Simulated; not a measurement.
Values are calculated unless marked as measured or tabulated.
Polarisability of the radium ion Ra+, [Rn] 7s1, at imaginary frequency. Level of theory: scalar-relativistic Kohn-Sham, LDA (Slater exchange, Perdew-Wang correlation), spin-unpolarised, spherical densities, finite nucleus; Fermi nuclear charge, rms radius 5.7211 fm (a radial shooting solver on a logarithmic mesh with Libxc functionals). Response by self-consistent Sternheimer equations with the Hartree and adiabatic LDA kernel, the relativistic mass of each level held fixed and spin-orbit coupling left out.

w (hartree)  alpha1(iw) (bohr^3)  alpha2(iw) (bohr^5)
0.00266                    92.54                 2439
0.0143                     91.49                 2344
0.0360                     86.11                 1950
0.0697                     72.80                 1356
0.118                      53.80                885.2
0.186                      36.54                580.9
0.280                      24.67                375.9
0.413                      17.09                236.4
0.605                      11.84                144.0
0.892                      7.821                83.97
1.35                       4.764                45.41
2.12                       2.634                21.82
3.59                       1.273                8.796
6.94                      0.4729                2.677
17.5                      0.1086               0.4655

Static values: alpha1 = 92.58 bohr^3 (13.72 angstrom^3; uncoupled 130.7), alpha2 = 2442 bohr^5, alpha3 = 31330 bohr^7. C6 = 1029, C8 = 98270, triple-dipole C9 = 63960 atomic units. One-pole (London) frequency 4 C6 / (3 alpha1^2) = 0.160 hartree, against 0.292 for minus the highest occupied eigenvalue.

The run behind this took 2.4 s (wall time) on one thread (processor not recorded).
